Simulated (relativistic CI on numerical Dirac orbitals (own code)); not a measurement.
Calculated at this level of theory: Dirac-Coulomb-Breit CI, separate exchange-only KLI orbitals for each configuration, model QED (radiative potential, 1s self-energy scaled to tabulated hydrogen-like ionisation energies), unscaled Slater integrals (own radial code, finite nucleus).

CI space (outside the closed core [Ne]): 3s²3p², 3s²3p3d, 3s3p³, 3s²3d², 3p⁴, 3s3p²3d, 3p²3d², 3s3p3d², 3p³3d, 3s²3d4s, 3s²3d4p, 3s²3p4s, 3s3p3d4s, 3s²3p4p, 3p³4s, 3s3p3d4p, 3p³4p, 3s²3p4d, 3s²3p4f, 3s3p²4s, 3p²3d4s, 3p²3d4p, 3s3p²4p, 3s3p²4d, 3s3p²4f, 3s²4s², 3s²3p5s, 3s²4s4p, 3s²3p5p, 3s²3p5d, 3s²3p5f, 3s²4p², 3s²3p5g, 3s3p4s², 3s3p4s4p, 3s3p²5s. Levels of other configurations are missing.

At this charge energies of transitions that change n are usually good to better than 1 %, and those within a shell (Δn = 0) to a few per cent.

Outline of the computed level scheme of Cm LXXXIII. Lowest level of each configuration: 3s²3p² ³P0 at 0.00 eV; 3s3p³ ³P°2 at 1548.88 eV; 3s²3p3d ³F°2 at 1590.05 eV; 3s3p²3d ³D1 at 1861.62 eV; 3p⁴ ³P2 at 3147.37 eV.

Some strong electric-dipole decays among the lowest 45 levels: 3s²3p3d ³D°1 → 3s²3p² ³P0 (5.7e+13 s⁻¹); 3s3p²3d ³D1 → 3s3p³ ¹P°1 (5.4e+13 s⁻¹); 3s²3p3d ³P°1 → 3s²3p² ³P1 (4.8e+13 s⁻¹); 3s3p³ ¹D°2 → 3s²3p² ¹D2 (4.7e+13 s⁻¹); 3s²3p3d ³P°0 → 3s²3p² ³P1 (4.0e+13 s⁻¹); 3s3p²3d ³P0 → 3s3p³ ¹P°1 (3.7e+13 s⁻¹); 3s3p²3d ³D2 → 3s3p³ ³P°2 (3.5e+13 s⁻¹); 3s3p³ ³P°1 → 3s²3p² ¹D2 (3.0e+13 s⁻¹).

LS names give the leading component of a level, which can be under half, so a name can repeat, a term be missing and a line seem to break the LS rules.

The calculation behind this took 2.7 s on one thread (processor not recorded).
